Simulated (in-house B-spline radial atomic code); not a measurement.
Ds⁵⁺. Computed with a B-spline radial atomic code. Model: all-electron spherical atom, spin shells full or empty, radial basis limit, no spin-orbit coupling, Breit or QED, empty-state partial waves extrapolated as (l+1/2)^-4, RPA, G0W0 and static COHSEX of the highest shell as one setting changes (uncorrelated shells keep exact exchange).

Without the two-electron picture change, core correlation of heavy ions comes too large.

Given: element Ds; charge 5; filled core Rn; hamiltonian one-electron scalar X2C; mean-field start Hartree-Fock; highest l of empty states 9; nuclear rms radius 6.0522 fm; highest mean-field shell 6d up.

Shell: 5f 7 7, 6d 5 0 (electrons up and down).

```tsv
natural log step of frequency grid	RPA correlation energy (hartree)	G0W0 level (eV)	G0W0 minus most complete (meV)	RPA minus most complete (millihartree)	linearised minus solved G0W0 (meV)
0.25	-9.7868	-70.016	0	0	-0.1
0.4	?	?	?	?	?
0.6	?	?	?	?	?
0.9	-9.7867	-70.016	0.1	0.1	-0.1
1.3	-9.784	-70.016	0	2.8	-0.1
1.8	-9.7989	-70.014	2.3	-12.1	-0.1
2.5	-9.7488	-70.049	-32.6	38	-0.1
3.5	-9.7015	-70.193	-177.4	85.3	-0.2
```

Problem. What follows for natural log step of frequency grid = 0.4?

Solution. RPA correlation energy -9.7868 hartree; G0W0 level -70.016 eV; G0W0 minus most complete 0 meV; RPA minus most complete 0 millihartree; linearised minus solved G0W0 -0.1 meV.

Problem. What follows for natural log step of frequency grid = 0.6?

Solution. RPA correlation energy -9.7868 hartree; G0W0 level -70.016 eV; G0W0 minus most complete 0 meV; RPA minus most complete 0 millihartree; linearised minus solved G0W0 -0.1 meV.

Cost: 8 timed runs behind this took 4.1 to 20 s of wall time each (median 6.7 s), on one thread of Arm Neoverse V1. The hosts were shared, so the times are rough.
